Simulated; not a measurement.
Program: an electronic-structure code. Geometries: PBE0-D4/def2-TZVP. ΔE: electronic, gas phase. CCSD(T)/CBS adds triple-zeta CCSD(T) − MP2 to the extrapolated MP2 energy (def2 sets, frozen cores). This one scheme is used for every species. DFT in def2-TZVPP. B3LYP here is the variant with VWN-RPA as its local correlation; programs differ in this. One conformer a species, not always the lowest.

Reaction (hydrogenolysis of the Si–C bond): `CCS[SiH2]C` + H₂ → `CCS[SiH3]` + CH₄

```tsv
level	ΔE (kJ/mol)
PBE-D4	-19.7
r2SCAN-D4	-20.8
PBE0	-28.1
B3LYP	-35.3
HF/def2-TZVPP	-47.3
SCS-MP2/def2-TZVPP	-25.8
CCSD(T)/def2-TZVPP	-24.5
HF/CBS(def2)	-47.1
```

(1) What does CCSD(T)/CBS give? (An estimate is asked.)

Largest T1 diagnostic among the species: 0.010.

## Answers

(1) The calculation gave: -21.6 kJ/mol. The listed levels differ from it by 1.9, 0.8, -6.5, -13.7, -25.7, -4.2, -2.9, -25.5 kJ/mol.

The D4 term adds +10.5 kJ/mol with B3LYP and +5.9 kJ/mol with PBE0; it sums over pairs of atoms, weighted by their polarisabilities, and B3LYP, whose exchange is more repulsive, gets the larger term. In def2-TZVPP, CCSD(T) changes the Hartree–Fock value by +22.8 kJ/mol (the triples alone add +4.3 kJ/mol) and MP2 changes it by +28.3 kJ/mol.

CCSD(T)/CBS has its own doubt, a few kJ/mol and more with outer-core shells, so smaller differences from it don't rank the levels.

Wall-clock times of runs on species here (2 to 15 atoms): PBE0-D4/def2-TZVPP single point (4 runs), 0.05 to 7.5 s each on 2 threads, plus one NVIDIA H100 GPU for one of the runs; PBE0-D4/def2-TZVP relaxation (4 runs), 0.15 to 68 s each on 2 threads, plus one NVIDIA H100 GPU for one of the runs. The processor was AMD EPYC 7R13 (where recorded). Some hosts and some GPUs were shared, so the times are rough. The program was a development build.
